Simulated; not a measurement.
# Molecular dynamics of C$_{2}$H$_{11}$NOSi

input.yaml

```yaml
crystal:
  periodic: [false, false, false]
  atoms:
    - { symbol: Si, position_ang: [-0.3291, -0.1228, -0.5056] }
    - { symbol: "N", position_ang: [0.4163, 1.3701, 0.8095] }
    - { symbol: C, position_ang: [-1.8023, -0.3821, 0.6864] }
    - { symbol: C, position_ang: [1.0642, -1.39, -0.2385] }
    - { symbol: H, position_ang: [-0.9854, -0.3862, -1.8065] }
    - { symbol: H, position_ang: [0.8032, 1.7903, -0.4009] }
    - { symbol: O, position_ang: [0.6935, 1.3168, -1.5834] }
    - { symbol: H, position_ang: [-0.2704, 1.9567, 1.2552] }
    - { symbol: H, position_ang: [1.1678, 1.1723, 1.4507] }
    - { symbol: H, position_ang: [-2.3098, -1.3111, 0.4481] }
    - { symbol: H, position_ang: [-1.4949, -0.4324, 1.7258] }
    - { symbol: H, position_ang: [-2.5327, 0.4149, 0.5973] }
    - { symbol: H, position_ang: [1.2527, -1.941, -1.1534] }
    - { symbol: H, position_ang: [2.0, -0.9374, 0.0705] }
    - { symbol: H, position_ang: [0.7818, -2.113, 0.5177] }
    - { symbol: H, position_ang: [1.545, 0.995, -1.8729] }
magnetization:
  spin_polarized: true
basis:
  gaussian: { orbitals: STO-3G }
hamiltonian:
  xc: b3lyp
  dispersion: d4
md:
  timestep: 0.5
  n_steps: 150
  ensemble: nve
  temperature: 600.0
  initial_velocities: maxwell_boltzmann
  seed: 485402
```

Command:

```bash
$ dft run input.yaml --threads 1 --pin off --max-ram 2048MiB --backend cpu --events-out ev --progress --plain --runs-dir out
```

It starts from a rough guess of a transition structure, not a stationary point.

Output, in part (step lines, the closing report, with atoms numbered from 0):

```
md step     0: t =     0.00 fs  T =   600.0 K  F+E_penalty+E_count = -13502.46726732 eV  E_kin = 1.085784 eV  conserved = -13501.38148333 eV  (24 SCF iters)
[... lines left out ...]
Total energy: -13502.43992779 eV, -496.2055150637 hartree
Atom 0 at    -0.479674     0.018486    -0.341502 Å, force     1.087294    -0.047357     1.059080 eV/Å
Atom 1 at     0.060235     1.478538     0.573561 Å, force     1.246145    -0.926197    -2.106638 eV/Å
Atom 2 at    -1.582667    -0.734770     0.953739 Å, force    -0.014636     2.354492     2.993334 eV/Å
Atom 3 at     0.764520    -1.406211    -0.514144 Å, force     1.949467     1.386381     0.057639 eV/Å
Atom 4 at    -1.239261     0.268975    -1.543404 Å, force     0.028995     0.236365    -0.007562 eV/Å
Atom 5 at     1.351672     2.095827    -0.921693 Å, force     0.179846    -2.693271    -1.351450 eV/Å
Atom 6 at     1.344789     1.251410    -1.631528 Å, force     1.753327     0.336489     1.830692 eV/Å
Atom 7 at    -0.465826     2.320141     0.382375 Å, force    -1.095423     1.308554    -0.483532 eV/Å
Atom 8 at     0.040447     1.374772     1.574701 Å, force    -0.118399    -0.497826     1.905219 eV/Å
Atom 9 at    -1.877002    -1.729516     0.763936 Å, force    -0.947613    -1.618052    -0.471993 eV/Å
Atom 10 at    -1.099055    -0.748796     2.001532 Å, force    -0.247956    -0.094294    -1.930194 eV/Å
Atom 11 at    -2.447823    -0.058421     1.138357 Å, force    -0.065552    -0.828095    -0.391675 eV/Å
Atom 12 at     0.903388    -1.679843    -1.554357 Å, force    -0.384015    -0.508186    -0.568335 eV/Å
Atom 13 at     1.805064    -1.038701    -0.249898 Å, force    -1.196168    -0.618929     0.297309 eV/Å
Atom 14 at     0.523714    -2.296117     0.090882 Å, force     0.019159     0.309941    -0.180252 eV/Å
Atom 15 at     2.221658     0.689754    -1.281528 Å, force    -2.194470     1.899985    -0.651643 eV/Å
Dipole moment:     0.079252     0.196977     0.148235 e Å
```

The steps, from the saved trajectory:

```csv
time (fs),T (K),potential energy less start (eV),conserved less start (meV/atom)
0,600,0.000,0.00
2.5,645,-0.088,-0.36
5,436,0.297,0.00
7.5,566,0.055,-0.40
10,509,0.164,-0.05
12.5,561,0.068,-0.21
15,503,0.175,-0.05
17.5,634,-0.066,-0.30
20,686,-0.163,-0.46
22.5,428,0.312,0.00
25,531,0.120,-0.32
27.5,513,0.159,0.08
30,581,0.029,-0.37
32.5,402,0.358,-0.01
35,490,0.193,-0.44
37.5,453,0.263,-0.25
40,506,0.168,-0.16
42.5,583,0.027,-0.22
45,664,-0.115,0.00
47.5,836,-0.434,-0.38
50,745,-0.263,-0.07
52.5,832,-0.426,-0.44
55,671,-0.131,-0.13
57.5,717,-0.217,-0.29
60,540,0.108,0.04
62.5,594,0.007,-0.27
65,580,0.033,-0.24
67.5,708,-0.200,-0.32
70,682,-0.151,-0.16
72.5,664,-0.119,-0.20
75,585,0.028,-0.02
```

All steps were run. The conserved energy stayed within 0.51 meV per atom of its start (net change -0.017 meV per atom), so the integration is sound. A run of 0.075 ps of so small a system gives no equilibrium averages. The orbitals were unrestricted but ended closed-shell. Limits of this set-up: minimal basis.

The planned step would form Si1–O7, N2–H6 and break Si1–N2, H6–O7. These pairs go: Si1–O7 2.07 → 2.55 Å, N2–H6 1.34 → 2.07 Å, Si1–N2 2.12 → 1.81 Å, H6–O7 1.28 → 1.10 Å. In the last frame they stand as before the step (other bonds may differ from the relaxed reactants and products). These pairs come and go: their bonding changes 6 times, last at 60 of 75 fs, so the outcome isn't settled. It ends as C2H9NSi + H2O. Pairs count as bonded within 1.25 times the sum of covalent radii (0.12 Å more for H–H).

Last frame:

```xyz
16
Properties=species:S:1:pos:R:3
Si -0.480 0.018 -0.342
N 0.060 1.478 0.574
C -1.583 -0.735 0.954
C 0.764 -1.406 -0.514
H -1.239 0.269 -1.543
H 1.352 2.096 -0.922
O 1.345 1.251 -1.631
H -0.466 2.320 0.382
H 0.040 1.375 1.575
H -1.877 -1.730 0.764
H -1.099 -0.749 2.002
H -2.448 -0.058 1.138
H 0.903 -1.680 -1.554
H 1.805 -1.039 -0.250
H 0.524 -2.296 0.091
H 2.222 0.690 -1.282
```

Time of the run: 11 min on 1 thread of Arm Neoverse V2 (shared host), peak memory 0.15 GiB.
